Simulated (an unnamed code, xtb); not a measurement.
C2H5Ge+: which of two structures lies lower

We compare a, a singlet given by its coordinates, with b, `C=[CH][GeH2+]`, a singlet. Both are isolated ions in the gas phase, relaxed with B3LYP-D3(BJ)/def2-SVP; the shapes shown needn't be the lowest conformers.

a (Å):

```xyz
8

C     0.7979   -1.1354   -1.1766
C     2.1221   -1.1266   -0.7903
Ge    2.0097    1.0958   -1.1152
H    -0.0147   -1.0609   -0.4456
H     0.5046   -1.2941   -2.2202
H     2.9164   -1.4040   -1.4961
H     2.3992   -1.1717    0.2715
H     0.4750    1.1295   -1.5687
```

Close contacts (Å): C1–C2 1.38, C1–Ge3 2.54, C2–Ge3 2.25, C1–H4 1.10, C1–H5 1.10, C2–H6 1.10, C2–H7 1.10, Ge3–H8 1.60.

b (Å):

```xyz
8

C     1.2322   -1.1638   -0.6948
C     1.9609   -1.7025   -1.7034
Ge    0.9684    0.6912   -0.6312
H     0.7927   -1.7925    0.0868
H     2.4129   -1.0992   -2.4990
H     2.1285   -2.7845   -1.7613
H     0.1572    1.3551    0.4810
H     1.5892    1.5545   -1.7315
```

Estimate E(b) − E(a) at the level CCSD(T)/def2-TZVP.

Too close to call at this level: CCSD(T)/def2-TZVP gives E(b) − E(a) = +0.057 eV.

The same difference at several levels:

| level | geometry | E(b) − E(a) (eV) | departure from the last row (eV) | job, with rough time for the two |
| --- | --- | --- | --- | --- |
| GFN2-xTB | GFN2-xTB | +1.002 | +0.945 | optimisation |
| HF/STO-3G | GFN2-xTB | −0.895 | −0.952 | single point, 0.3 s |
| r2SCAN-D4/def2-SVP | GFN2-xTB | +0.150 | +0.093 | single point, 2.4 s |
| B3LYP-D3(BJ)/def2-SVP | B3LYP-D3(BJ)/def2-SVP | +0.210 | +0.153 | optimisation, 20 s |
| HF/def2-TZVP | B3LYP-D3(BJ)/def2-SVP | −0.086 | −0.143 | part of the CCSD(T) run |
| MP2/def2-TZVP | B3LYP-D3(BJ)/def2-SVP | −0.018 | −0.075 | part of the CCSD(T) run |
| CCSD(T)/def2-TZVP | B3LYP-D3(BJ)/def2-SVP | +0.057 |  | single point, 30 s |

HF/STO-3G, HF/def2-TZVP put the two in the other order. MP2/def2-TZVP finds them nearly level. The largest departure from CCSD(T)/def2-TZVP is that of HF/STO-3G, 0.952 eV.

With harmonic frequencies from B3LYP-D3(BJ)/def2-SVP (ideal gas, rigid rotor, one conformer each, 298.15 K, 1 atm): the zero-point term adds −0.066 eV; ΔH is −0.008 and ΔG −0.004 eV.

The correlated steps freeze 11 core orbitals; the filled d shell of Ge is correlated, in a basis made for valence electrons. Run with the unnamed code, xtb 6.7.1; the last row on 1 thread of Intel(R) Xeon(R) 6975P-C (Granite Rapids) on a shared host.
